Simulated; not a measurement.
Species: Am2+. Configuration: [Rn] 5f7.

Method: non-relativistic Kohn-Sham, exchange-only B88, spin-polarised, spherical densities, point nucleus; open shells are filled with parallel spins first (spin-orbit coupling, left out, can overturn this in heavy ions); relativity is left out, which matters for an element this heavy; computed with a radial shooting solver on a logarithmic mesh with Libxc functionals.

Energy parts (eV):
| part | energy |
|---|---|
| total | -753635.78 |
| kinetic | 753635.78 |
| electron-nucleus | -1787266.58 |
| Hartree | 292370.41 |
| exchange | -12375.39 |

Orbitals (lengths in bohr, moments of r in powers of bohr; <r^-3> diverges for s and p1/2; r(max) is where P^2 peaks):
orbital,occ.,eigenvalue (eV),<r^-3>,<r>,<1/r>,r(max)
1s up,1,-107398.8,-,0.01591,94.44,0.01057
1s down,1,-107398.8,-,0.01591,94.44,0.01057
2s up,1,-18753.84,-,0.06652,22.43,0.05713
2s down,1,-18753.77,-,0.06652,22.43,0.05713
2p up,3,-18165.46,31110,0.05607,22.47,0.04419
2p down,3,-18165.42,31110,0.05607,22.47,0.04419
3s up,1,-4779.968,-,0.1652,8.855,0.1541
3s down,1,-4778.878,-,0.1652,8.855,0.1541
3p up,3,-4489.970,7091,0.1565,8.822,0.1443
3p down,3,-4488.969,7092,0.1565,8.823,0.1443
3d up,5,-3947.853,1295,0.1354,8.777,0.1123
3d down,5,-3947.122,1295,0.1354,8.778,0.1123
4s up,1,-1229.786,-,0.3506,4.035,0.3347
4s down,1,-1229.363,-,0.3506,4.035,0.3347
4p up,3,-1094.421,1858,0.3494,3.961,0.3310
4p down,3,-1093.968,1858,0.3494,3.961,0.3311
4d up,5,-841.5664,313.0,0.3444,3.815,0.3180
4d down,5,-841.0196,312.9,0.3443,3.815,0.3180
4f up,7,-490.0479,82.00,0.3287,3.590,0.2680
4f down,7,-489.1843,82.00,0.3286,3.591,0.2681
5s up,1,-275.5316,-,0.7189,1.888,0.6833
5s down,1,-271.5136,-,0.7165,1.896,0.6817
5p up,3,-222.1875,452.3,0.7477,1.798,0.7026
5p down,3,-217.9572,457.7,0.7450,1.807,0.7007
5d up,5,-128.4830,63.71,0.8264,1.597,0.7507
5d down,5,-123.8430,64.60,0.8234,1.606,0.7477
5f up,7,-21.9979,8.608,1.186,1.114,0.9125
5f down,0,-17.4309,8.297,1.237,1.087,0.9094
6s up,1,-48.1655,-,1.616,0.7973,1.468
6s down,1,-44.8417,-,1.653,0.7761,1.488
6p up,3,-33.4598,69.35,1.820,0.7030,1.610
6p down,3,-30.8342,62.52,1.878,0.6774,1.644

The highest occupied level is 5f up at -21.998 eV. The spin density at the nucleus is -0.138 e/bohr^3 (1s 0.004, 2s -0.409, 3s -1.053, 4s 0.174, 5s -5.283, 6s 6.429). Summed over all electrons, <r^2> = 58.31 bohr^2, which gives a Langevin (diamagnetic) susceptibility term of -46.2 x 10^-6 cm^3/mol.

Time and hardware: the calculation behind this took 0.31 s of wall time on one thread (processor not recorded).
